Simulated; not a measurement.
Series: Ge29H36 with surface Ge-H replaced by Ge-Cl. Gas-phase values, no solvent. Each species was relaxed from one start; no search for lower structures was made at this level. All members: neutral, multiplicity 1. Level: PBE-D3(BJ)/def2-SVP.

| species | k (number of Cl groups) | HOMO–LUMO gap (eV) |
|---|---|---|
| Ge29H36 nanodot | 0 | 3.88 |
| Ge29H35(Cl)1 nanodot, groups spread as far apart as possible | 1 | 3.57 |
| Ge29H34(Cl)2 nanodot, groups spread as far apart as possible | 2 | withheld |
| Ge29H32(Cl)4 nanodot, groups spread as far apart as possible | 4 | 3.33 |
| Ge29H30(Cl)6 nanodot, groups spread as far apart as possible | 6 | 3.13 |
| Ge29H27(Cl)9 nanodot, groups spread as far apart as possible | 9 | 2.76 |
| Ge29H24(Cl)12 nanodot, groups spread as far apart as possible | 12 | 2.57 |

Task: Fit HOMO–LUMO gap = a + b·x to the 6 complete rows by least squares, with x = k, the number of Cl groups. Give a, b and the rms residual, and predict the withheld value.

Result: Means of the 6 rows: x̄ = 5.3333, ȳ = 3.2067 eV. Σ(x − x̄)² = 107.33 and Σ(x − x̄)(y − ȳ) = -11.263, so b = -0.105 and a = ȳ − b·x̄ = 3.767 eV. The rms residual is 0.070 eV. At x = 2 the line gives 3.56 eV. The run for Ge29H34(Cl)2 nanodot, groups spread as far apart as possible gave 3.40 eV, so the line is off by 0.16 eV, more than twice the rms residual.

Codes: unnamed code.
